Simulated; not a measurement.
Results of a calculation; reference values are marked as such.
Dispersion coefficients C6 (hartree bohr^6) between ground-configuration atoms and ions, from the Casimir-Polder integral (3/pi) of alpha_A(iw) alpha_B(iw). Level of theory: scalar-relativistic Kohn-Sham, PBE, spin-polarised, spherical densities, finite nucleus; open shells are filled with parallel spins first (spin-orbit coupling, left out, can overturn this in heavy ions); Fermi nuclear charge, rms radius of each element as measured or else 0.836 A^(1/3) + 0.57 fm (a radial shooting solver on a logarithmic mesh with Libxc functionals). Response by self-consistent Sternheimer equations with the Hartree and adiabatic LDA kernel, the relativistic mass of each level held fixed and spin-orbit coupling left out. For heavy and open-shell atoms this level of theory can miss by tens of per cent.

C6      Te+     Cm     Sr   Os3+     N+    Fr+     Os    Hg+
Te+   189.6
Cm    559.3   2053
Sr    600.3   2423   2963
Os3+  81.73  214.6  217.8  39.71
N+    39.08  107.6  112.0  17.83  8.314
Fr+   199.4  559.8  587.4  89.50  41.99  212.9
Os    329.9   1080   1215  134.0  65.69  338.4  603.5
Hg+   162.6  470.4  501.1  72.70  34.04  172.8  279.7  141.1

Static polarisabilities (bohr^3): Te+ ([Kr] 4d10 5s2 5p3) 22.38, Cm ([Rn] 5f7 6d1 7s2) 135.4, Sr ([Kr] 5s2) 187.9, Os3+ ([Xe] 4f14 5d5) 7.100, N+ ([He] 2s2 2p2) 3.843, Fr+ ([Rn]) 20.61, Os ([Xe] 4f14 5d6 6s2) 53.66, Hg+ ([Xe] 4f14 5d10 6s1) 18.70. The combination rule 2 Ca Cb / ((alpha_b/alpha_a) Ca + (alpha_a/alpha_b) Cb) gives 105.5 for Sr-N+, against 112.0 from the integral.

Run times: 8 timed runs behind this took 0.22 to 3.8 s of wall time each (median 1.7 s), on one thread (processor not recorded).
